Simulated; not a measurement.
Reactions of `[NH2][Zn][CH2]F`.

Isolated molecules relaxed with PBE0-D4/def2-TZVP; ΔE leaves out vibrations. CCSD(T)/CBS adds triple-zeta CCSD(T) − MP2 to the extrapolated MP2 energy (def2 sets, frozen cores). This one scheme is used for every species. DFT in def2-TZVPP. B3LYP here is the variant with VWN-RPA as its local correlation; programs differ in this. Scalar relativity is left out up to krypton. One conformer a species, not always the lowest.

```json
{"reaction": "`[NH2][Zn][CH2]F` + H₂S → `[NH2][Zn][SH]` + `CF`", "PBE0-D4 (kJ/mol)": "-131", "B3LYP-D4 (kJ/mol)": "-126", "CCSD(T)/CBS(def2) (kJ/mol)": "-133"}
{"reaction": "`[NH2][Zn][CH2]F` + H₂O → `[NH2][Zn][OH]` + `CF`", "PBE0-D4 (kJ/mol)": "-65", "B3LYP-D4 (kJ/mol)": "-70", "CCSD(T)/CBS(def2) (kJ/mol)": "-72"}
{"reaction": "`[NH2][Zn][CH2]F` + `NCS` → `NCSCF` + `[NH2][ZnH]`", "PBE0-D4 (kJ/mol)": "-7", "B3LYP-D4 (kJ/mol)": "-5", "CCSD(T)/CBS(def2) (kJ/mol)": "-2"}
{"reaction": "`[NH2][Zn][CH2]F` + `OCF` → `[NH2][Zn][O]CF` + `CF`", "PBE0-D4 (kJ/mol)": "-78", "B3LYP-D4 (kJ/mol)": "-82", "CCSD(T)/CBS(def2) (kJ/mol)": "-90"}
{"reaction": "`[NH2][Zn][CH2]F` + `C=O` → `[NH2][Zn][CH2]C=O` + H–F", "PBE0-D4 (kJ/mol)": "-130", "B3LYP-D4 (kJ/mol)": "-117", "CCSD(T)/CBS(def2) (kJ/mol)": "-130"}
{"reaction": "`[NH2][Zn][CH2]F` + H₂ → `[NH2][ZnH]` + `CF`", "PBE0-D4 (kJ/mol)": "-58", "B3LYP-D4 (kJ/mol)": "-56", "CCSD(T)/CBS(def2) (kJ/mol)": "-54"}
{"reaction": "`[NH2][Zn][CH2]F` + `C[SiH2][SiH](O)F` → `F[CH2][Zn][F]` + `C[SiH2][SiH](N)O`", "PBE0-D4 (kJ/mol)": "18", "B3LYP-D4 (kJ/mol)": "19", "CCSD(T)/CBS(def2) (kJ/mol)": "22"}
```

Largest T1 diagnostic: 0.017, for `[NH2][Zn][OH]`.

Wall-clock times of runs on species here (2 to 14 atoms): CCSD(T)/def2-TZVPP single point (11 runs), 0.1 s to 9.9 min each on 2 to 4 threads; PBE0-D4/def2-TZVP vibrational analysis (15 runs), 0.15 s to 4.6 min each on 2 to 4 threads, plus one NVIDIA H100 GPU for one of the runs. They ran on various AMD EPYC and Arm Neoverse processors (where recorded). Some hosts and some GPUs were shared, so the times are rough. The program was a development build.
